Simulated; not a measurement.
Steps of a relaxation of `OB(Cl)CF` with RKS PBE-D4/def2-SVP.

```sh
$ dft run in.yaml --threads 2 --pin off --events-out ev --progress --plain --max-ram 4352MiB
```

```yaml
crystal:
  periodic: [false, false, false]
  atoms:
    - {symbol: O, position_ang: [-0.367900, 1.050000, 1.342600]}
    - {symbol: B, position_ang: [0.242200, 0.019000, 0.592700]}
    - {symbol: Cl, position_ang: [1.685500, -0.815700, 1.307000]}
    - {symbol: C, position_ang: [-0.225700, -0.413000, -0.833100]}
    - {symbol: F, position_ang: [-0.671800, -1.760300, -0.803600]}
    - {symbol: H, position_ang: [0.045000, 1.937100, 1.037500]}
    - {symbol: H, position_ang: [0.524200, -0.286900, -1.585300]}
    - {symbol: H, position_ang: [-1.139300, 0.212700, -1.113600]}
basis:
  gaussian: {orbitals: def2-SVP}
hamiltonian: {xc: pbe, dispersion: d4}
relax: {f_tol: 0.03, max_steps: 200}
```

Positions (Å) and forces (eV/Å) along the path, 16 of 16 steps:

```xyz
8
step=1 energy=-19029.2049 eV
O    -0.368    1.050    1.343    1.636    0.690   -1.540
B     0.242    0.019    0.593    0.430    0.872    1.673
Cl    1.685   -0.816    1.307   -0.649    0.225   -0.224
C    -0.226   -0.413   -0.833   -2.714   -0.326    0.426
F    -0.672   -1.760   -0.804    0.468    0.411   -0.029
H     0.045    1.937    1.038   -0.976   -1.620    0.746
H     0.524   -0.287   -1.585    1.078    0.096   -1.078
H    -1.139    0.213   -1.114    0.727   -0.347    0.027
8
step=2 energy=-19029.3639 eV
O    -0.322    1.062    1.336    1.131    0.418   -0.926
B     0.294    0.079    0.568   -0.280   -0.259    1.256
Cl    1.612   -0.891    1.336   -0.387    0.358   -0.331
C    -0.252   -0.398   -0.841   -0.661   -0.381   -0.004
F    -0.590   -1.771   -0.761    0.192    0.529   -0.046
H     0.025    1.953    1.073   -0.536   -0.550    0.365
H     0.497   -0.267   -1.636    0.284    0.061   -0.374
H    -1.172    0.176   -1.131    0.258   -0.175    0.059
8
step=3 energy=-19029.4394 eV
O    -0.269    1.087    1.348    0.563   -0.300   -0.284
B     0.264    0.056    0.609    0.035   -0.135    0.388
Cl    1.595   -0.913    1.343   -0.452    0.212   -0.222
C    -0.276   -0.394   -0.831    0.432   -0.514    0.011
F    -0.551   -1.778   -0.785    0.003    0.438   -0.091
H     0.020    1.955    1.022   -0.276    0.247    0.007
H     0.497   -0.226   -1.630   -0.160    0.059    0.184
H    -1.190    0.157   -1.132   -0.144   -0.006    0.008
8
step=4 energy=-19029.5256 eV
O    -0.182    1.110    1.365    0.644    0.334   -0.129
B     0.264    0.039    0.645    0.125   -0.211   -0.188
Cl    1.555   -0.984    1.357   -0.449    0.142   -0.073
C    -0.284   -0.388   -0.812    1.049   -0.470   -0.043
F    -0.503   -1.779   -0.816   -0.073    0.403   -0.084
H    -0.040    1.972    0.920   -0.498   -0.305    0.085
H     0.490   -0.164   -1.617   -0.423    0.000    0.475
H    -1.209    0.137   -1.098   -0.377    0.106   -0.045
8
step=5 energy=-19029.6403 eV
O    -0.077    1.136    1.381    0.565    1.074   -0.920
B     0.282    0.023    0.671    0.114   -0.028   -0.282
Cl    1.522   -1.058    1.375   -0.464    0.176    0.015
C    -0.280   -0.378   -0.793    1.224   -0.424   -0.053
F    -0.478   -1.769   -0.839   -0.086    0.424   -0.067
H    -0.149    1.964    0.809   -0.377   -1.324    0.786
H     0.486   -0.115   -1.603   -0.512   -0.052    0.597
H    -1.213    0.140   -1.057   -0.465    0.155   -0.076
8
step=6 energy=-19029.8175 eV
O     0.116    1.153    1.331   -0.399    1.394   -1.038
B     0.311    0.008    0.638    0.397   -0.222    0.442
Cl    1.411   -1.058    1.527   -0.046   -0.530   -0.205
C    -0.275   -0.380   -0.797    0.247   -0.236    0.066
F    -0.416   -1.764   -0.920    0.024    0.285   -0.053
H    -0.214    1.895    0.752   -0.038   -0.696    0.652
H     0.420   -0.013   -1.602   -0.123   -0.033    0.141
H    -1.261    0.102   -0.984   -0.061    0.038   -0.007
8
step=7 energy=-19029.7855 eV rejected
O     0.271    1.254    1.270   -1.924    0.838   -2.108
B     0.365    0.023    0.650    0.242    0.240    0.571
Cl    1.332   -1.194    1.539   -0.263    0.350   -0.303
C    -0.270   -0.369   -0.774    0.885   -0.295   -0.093
F    -0.368   -1.758   -0.917   -0.115    0.490   -0.038
H    -0.391    1.864    0.721    1.830   -1.525    1.494
H     0.413    0.024   -1.599   -0.382   -0.145    0.498
H    -1.259    0.099   -0.946   -0.274    0.049   -0.020
8
step=8 energy=-19029.9198 eV
O     0.165    1.206    1.289   -0.316    0.596   -0.813
B     0.344    0.010    0.660   -0.144    0.290   -0.049
Cl    1.374   -1.126    1.500    0.181   -0.379    0.190
C    -0.260   -0.377   -0.769    0.109   -0.160   -0.049
F    -0.406   -1.755   -0.923    0.050    0.231    0.003
H    -0.299    1.874    0.717    0.241   -0.610    0.548
H     0.421    0.005   -1.577   -0.068   -0.022    0.136
H    -1.248    0.106   -0.952   -0.054    0.054    0.034
8
step=9 energy=-19029.9582 eV
O     0.228    1.236    1.217   -0.119    0.135   -0.116
B     0.352   -0.001    0.668   -0.073    0.221   -0.258
Cl    1.321   -1.168    1.548    0.093   -0.176    0.147
C    -0.262   -0.379   -0.758    0.082    0.099    0.164
F    -0.350   -1.741   -0.962   -0.030   -0.135   -0.091
H    -0.315    1.845    0.675    0.097   -0.142    0.118
H     0.390    0.071   -1.552   -0.048   -0.001    0.045
H    -1.273    0.081   -0.893   -0.003    0.000   -0.009
8
step=10 energy=-19029.9613 eV
O     0.259    1.251    1.189    0.054   -0.042   -0.035
B     0.364    0.002    0.664   -0.076   -0.230    0.091
Cl    1.260   -1.192    1.609   -0.003    0.047   -0.021
C    -0.266   -0.396   -0.743   -0.021    0.276   -0.147
F    -0.283   -1.747   -1.034    0.036    0.062    0.092
H    -0.264    1.856    0.633   -0.033    0.052   -0.029
H     0.322    0.147   -1.528    0.043   -0.069   -0.032
H    -1.300    0.022   -0.844    0.002   -0.095    0.083
8
step=11 energy=-19029.9670 eV
O     0.274    1.247    1.174    0.010   -0.005    0.035
B     0.356   -0.011    0.665    0.005    0.107    0.069
Cl    1.225   -1.201    1.637   -0.027   -0.004   -0.045
C    -0.266   -0.385   -0.747   -0.019   -0.035   -0.091
F    -0.237   -1.733   -1.051    0.016   -0.042    0.011
H    -0.230    1.869    0.617    0.013   -0.045   -0.023
H     0.292    0.178   -1.540   -0.011    0.010    0.022
H    -1.322   -0.021   -0.811    0.014    0.013    0.023
8
step=12 energy=-19029.9685 eV
O     0.279    1.252    1.175    0.003    0.023    0.011
B     0.354   -0.006    0.667    0.010   -0.043    0.002
Cl    1.201   -1.212    1.638   -0.013    0.014   -0.008
C    -0.267   -0.386   -0.748    0.012    0.019    0.021
F    -0.207   -1.733   -1.057    0.000    0.021   -0.003
H    -0.206    1.872    0.600    0.002   -0.004   -0.001
H     0.270    0.199   -1.537    0.001   -0.011   -0.018
H    -1.330   -0.043   -0.795   -0.014   -0.017   -0.005
8
step=13 energy=-19029.9689 eV
O     0.286    1.254    1.173    0.011   -0.057   -0.006
B     0.353   -0.007    0.668    0.010    0.033    0.032
Cl    1.183   -1.216    1.648   -0.009    0.006   -0.009
C    -0.267   -0.385   -0.747   -0.004    0.005   -0.013
F    -0.187   -1.727   -1.067    0.004   -0.009    0.000
H    -0.190    1.874    0.591   -0.009    0.024   -0.013
H     0.252    0.212   -1.538   -0.006    0.001    0.005
H    -1.338   -0.062   -0.784    0.005   -0.001    0.002
8
step=14 energy=-19029.9691 eV
O     0.294    1.256    1.169   -0.006   -0.031   -0.025
B     0.352   -0.007    0.669    0.006    0.018    0.024
Cl    1.160   -1.224    1.659   -0.007    0.012   -0.008
C    -0.268   -0.384   -0.746   -0.009   -0.011   -0.018
F    -0.159   -1.723   -1.078   -0.005    0.031    0.002
H    -0.168    1.879    0.578    0.007    0.008    0.011
H     0.229    0.233   -1.538   -0.017   -0.016    0.019
H    -1.348   -0.087   -0.768    0.031   -0.010   -0.004
8
step=15 energy=-19029.9692 eV
O     0.296    1.256    1.168   -0.006   -0.004   -0.022
B     0.351   -0.007    0.670    0.000    0.010    0.007
Cl    1.153   -1.225    1.663   -0.001    0.000    0.001
C    -0.269   -0.385   -0.746   -0.008   -0.023   -0.018
F    -0.151   -1.721   -1.083   -0.002    0.032    0.006
H    -0.159    1.882    0.574    0.006   -0.002    0.014
H     0.221    0.238   -1.537   -0.009   -0.008    0.012
H    -1.350   -0.096   -0.765    0.020   -0.005    0.000
8
step=16 energy=-19029.9693 eV
O     0.302    1.258    1.165   -0.013    0.012   -0.005
B     0.351   -0.007    0.670    0.001   -0.002   -0.011
Cl    1.141   -1.227    1.668    0.005   -0.006    0.006
C    -0.269   -0.385   -0.746    0.000   -0.024   -0.007
F    -0.138   -1.719   -1.089   -0.002    0.024    0.007
H    -0.150    1.886    0.572    0.010   -0.006    0.007
H     0.210    0.246   -1.536    0.001    0.000    0.002
H    -1.353   -0.108   -0.759   -0.002    0.001    0.000
```

It took 26 s on 2 threads of an Arm Neoverse V2 on a shared host, with 0.17 GiB of host memory at the peak.
